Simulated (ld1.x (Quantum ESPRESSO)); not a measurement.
# Pseudopotential generation for Ag (Z = 47): TM, PBE, scalar-relativistic.

* Element: Ag (Z = 47)
* Generator: ld1.x (Quantum ESPRESSO) 7.5
* Type: norm-conserving Troullier–Martins (Kleinman–Bylander form)
* Functional: PBE
* Relativity: scalar-relativistic
* Frozen core: [Kr]
* Valence charge: 11
* Reference configuration: 4d10 5s1 5p0
* Partial waves: 5s (bound): rc 2.70 bohr; 4d (bound): rc 1.95 bohr; 5p (bound, empty): rc 3.55 bohr
* Local potential: the p channel
* Core correction: none

All-electron outer shells of the reference configuration (PBE, scalar-relativistic, ld1.x):

```json
{"shell": "4s", "level (eV)": "-95.05", "outermost node (bohr)": "0.44", "outermost maximum (bohr)": "0.82"}
{"shell": "4p", "level (eV)": "-58.57", "outermost node (bohr)": "0.44", "outermost maximum (bohr)": "0.87"}
{"shell": "4d", "level (eV)": "-7.44", "outermost node (bohr)": "0.43", "outermost maximum (bohr)": "1.04"}
{"shell": "5s", "level (eV)": "-4.40", "outermost node (bohr)": "1.11", "outermost maximum (bohr)": "2.49"}
{"shell": "5p", "level (eV)": "-0.74", "outermost node (bohr)": "1.25", "outermost maximum (bohr)": "3.86"}
```

(1) Estimate the cutoffs (Ry, on a coarse ladder) from which the occupation-weighted sum of valence levels, in a spherical-Bessel basis at the reference potential, stays within 10 and 1 mRy of its value at 400 Ry.

(2) What does a ghost test show?

(3) Which valence shell sets the plane-wave cutoff?

(4) Tests: 4d10 5s0 5p0; 4d9 5s0 5p0; 4d8 5s0 5p0; 4d9 5s1 5p0; 4d9 5s1 5p1; 4d7 5s0 5p0; 4d10 5s0.5 5p0. Which has the largest error in its energy relative to the reference configuration, and how large is it?

Results:

(1) 55 Ry and 90 Ry.

(2) No extra level below or beside the all-electron valence levels (s, d, p, f tested). The logarithmic derivative shows an extra or strongly shifted pseudo pole above the reference energy (s near 1.04 Ry).

(3) 4d: its level needs 55 Ry to come within 1 mRy, against 15 Ry for 5s.

(4) 4d7 5s0 5p0, with -1950 meV (all-electron minus pseudo) on +117.78 eV.

Cost: the calculation behind this took 2.4 s (wall time) on one thread (processor not recorded).
